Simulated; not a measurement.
A set of 12 reactions (substitution), with CCSD(T)/CBS values in kJ/mol:

```tsv
reaction	ΔE
`C#CCNC#C` + H₂Se → `C#CC[SeH]` + `C#CN`	-19.8
`BC[SiH2]O` + `[AsH3]` → `O[SiH2]C[AsH2]` + BH₃	48.0
`C[BH][GaH2]` + `O[SiH](F)O[SiH2]Cl` → `CO[SiH](F)O[SiH2]Cl` + `[BH2][GaH2]`	107.1
`FC#C[CH2][GeH3]` + H–F → `FC#CF` + `[CH3][GeH3]`	142.7
`C[SiH2][Se][Se]C` + `BNC=C` → `BN(C)C=C` + `C[Se][Se][SiH3]`	69.6
`CNC([SiH3])S` + `[SiH3]N[AsH2]` → `CN([SiH3])[AsH2]` + `NC([SiH3])S`	12.6
`C[CH2][SbH2]` + `S[SiH2]Cl` → `CCS[SiH2]Cl` + `[SbH3]`	20.8
`C=[CH][In]([Cl])[Cl]` + H–F → `C=CF` + `[Cl][InH][Cl]`	72.7
`CCO[Si](O)(O)O` + `[OH][SnH3]` → `CC[O][SnH3]` + `O[Si](O)(O)O`	-1.6
`CCCCCCCCO` + CH₃OH → `CCCCOC` + `CCCCO`	17.0
`O[B-]1(O)OC=CC=[O+]1` + `[OH][Ti]([OH])([F])[F]` → `[OH][Ti-]1([F])([F])[O]C=CC=[O+]1` + `OB(O)O`	-86.4
`CCCCC` + HCl → `CCCCl` + `CC`	14.7
```

Program: an electronic-structure code. Geometries: PBE0-D4/def2-TZVP. ΔE: electronic, gas phase. CCSD(T)/CBS is the MP2 limit (def2-TZVPP, def2-QZVPP) plus CCSD(T) − MP2 in def2-TZVPP, frozen cores. This one scheme is used for every species. DFT in def2-TZVPP. B3LYP here is the variant with VWN-RPA as its local correlation; programs differ in this. def2 core potentials past Kr. For As, Ga, Ge, In, Sb, Se, Sn, Ti outer-core shells are correlated without core-valence functions, which leaves a few kJ/mol of doubt a bond. Scalar relativity is left out up to krypton. One conformer a species, not always the lowest.

**Question.** Give the mean, mean absolute and largest difference (level minus CCSD(T)/CBS, kJ/mol) for: PBE-D4, r2SCAN-D4, PBE0-D4, B3LYP-D4, ωB97X-V, ωB97M-V, B2PLYP, PBE, r2SCAN, SCS-MP2/def2-TZVPP, HF/def2-QZVPP, MP2/def2-QZVPP, HF/CBS(def2), CCSD/CBS(def2). (Estimate.)

**Answer.** The calculation gave: 
```
             level  mean  mean absolute  largest
            PBE-D4  -2.8            8.3    -23.6
         r2SCAN-D4  -2.8            7.6    -25.6
           PBE0-D4  -1.7            6.6    -19.8
          B3LYP-D4  -4.6            6.9    -22.2
           ωB97X-V  -3.5            8.1    -25.2
           ωB97M-V  -2.0            6.6    -21.8
            B2PLYP  -3.5            5.7    -16.9
               PBE  -3.9           10.2    -29.0
            r2SCAN  -3.3            8.2    -27.3
SCS-MP2/def2-TZVPP  -1.0            2.9     10.5
     HF/def2-QZVPP  -9.7           12.1    -33.5
    MP2/def2-QZVPP   3.1            4.7     12.6
      HF/CBS(def2)  -9.7           12.2    -33.5
    CCSD/CBS(def2)  -0.5            1.2     -3.6
```

The largest T1 diagnostic in the set is 0.023, for `[OH][Ti-]1([F])([F])[O]C=CC=[O+]1` (customary mark 0.02).

CCSD(T)/CBS is a level of theory with its own doubt, and the functionals carry their triple-zeta basis error, so these figures describe this set and don't rank the functionals.

Wall-clock times of runs on species here (2 to 27 atoms): PBE-D4/def2-TZVPP single point (47 runs), 0.2 to 7.5 s each on 2 to 4 threads, plus one NVIDIA H100 GPU for 8 of the runs; B97M-V/def2-TZVPP single point (35 runs), 0.45 to 75 s each on 2 to 4 threads, plus one NVIDIA H100 GPU for 4 of the runs; CCSD(T)/def2-TZVPP single point (47 runs), 0.25 s to 16 min each on 2 to 4 threads, plus one NVIDIA H100 GPU for 12 of the runs; PBE0-D4/def2-TZVP vibrational analysis (32 runs), 1.2 s to 4.1 min each on 2 to 4 threads, plus one NVIDIA H100 GPU for 3 of the runs. They ran on various AMD EPYC, Arm Neoverse and Intel Xeon processors (where recorded). Some hosts and some GPUs were shared, so the times are rough. The program was a development build.
